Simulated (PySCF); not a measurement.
Stepwise substitution at one centre (Sn SiH3-C2H5). All species are isolated molecules in the gas phase. One relaxed conformer stands for each flexible species; it need not be the lowest. Strings in code marks are SMILES.

The HOMO–LUMO gap from two functionals at the same geometries (PBE0-D3(BJ)/def2-SVP), both in PySCF: PBE-D3(BJ)/def2-TZVP and M06-2X/def2-TZVP. 

```csv
species,PBE-D3(BJ)/def2-TZVP (eV),M06-2X/def2-TZVP (eV)
0 of 4 SiH3 replaced by C2H5,5.31,8.68
1 of 4 SiH3 replaced by C2H5,5.21,8.43
"2 of 4 SiH3 replaced by C2H5 (`C[CH2][Sn]([SiH3])([SiH3])[CH2]C` (C–C–Sn–Si torsion 63°, Si–Sn–C–C torsion -56°))",5.29,8.46
4 of 4 SiH3 replaced by C2H5 (`C[CH2][Sn]([CH2]C)([CH2]C)[CH2]C`),5.66,9.32
```

Over these rows, drawn at random from the members with no instability flagged (it was tested for open shells, ions and some series alone), PBE minus M06-2X: mean -3.36 eV, from -3.66 eV to -3.18 eV.
